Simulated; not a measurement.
Reaction (substitution at a C–C bond): `CCC([SiH3])Cl` + `[OH][Nb]([OH])([OH])([Cl])[Cl]` → `C[O][Nb]([OH])([OH])([Cl])[Cl]` + `CC([SiH3])Cl`

Isolated molecules relaxed with PBE0-D4/def2-TZVP; ΔE leaves out vibrations. CCSD(T)/CBS is the MP2 limit (def2-TZVPP, def2-QZVPP) plus CCSD(T) − MP2 in def2-TZVPP, frozen cores. DFT in def2-TZVPP. def2 core potentials past Kr. For Nb outer-core shells are correlated without core-valence functions, which leaves a few kJ/mol of doubt a bond. Each species was taken in one conformer, which may not be the lowest.

| level | ΔE (kJ/mol) |
| --- | --- |
| PBE-D4 | 17.0 |
| BLYP | 8.9 |

**Question.** What does CCSD(T)/CBS give? (An estimate is asked.)

**Answer.** The calculation gave: +22.6 kJ/mol. The listed levels differ from it by -5.6, -13.7 kJ/mol.

Largest T1 diagnostic among the species: 0.021, so the coupled-cluster value is less sure than usual.

In def2-TZVPP, CCSD(T) changes the Hartree–Fock value by −8.1 kJ/mol (the triples alone add −4.2 kJ/mol) and MP2 changes it by −6.9 kJ/mol. From PBE to PBE0 (25 % exact exchange), in def2-TZVPP and without D4, ΔE moves by +5.7 kJ/mol. At CCSD(T), def2-SVP lies −13.4 kJ/mol from the extrapolated value and def2-TZVPP −5.0 kJ/mol.

CCSD(T)/CBS has its own doubt, a few kJ/mol and more with outer-core shells, so smaller differences from it don't rank the levels.

Wall times of runs on species here (9 to 14 atoms): PBE-D4/def2-TZVPP single point (4 runs), 2.5 to 15 s each on 2 to 4 threads, plus one NVIDIA H100 GPU for one of the runs; PBE0-D4/def2-TZVP vibrational analysis (3 runs), 2.2 to 4 min each on 4 threads. They ran on various Arm Neoverse and Intel Xeon processors (where recorded). Some hosts and some GPUs were shared with other jobs. The program was a development build.
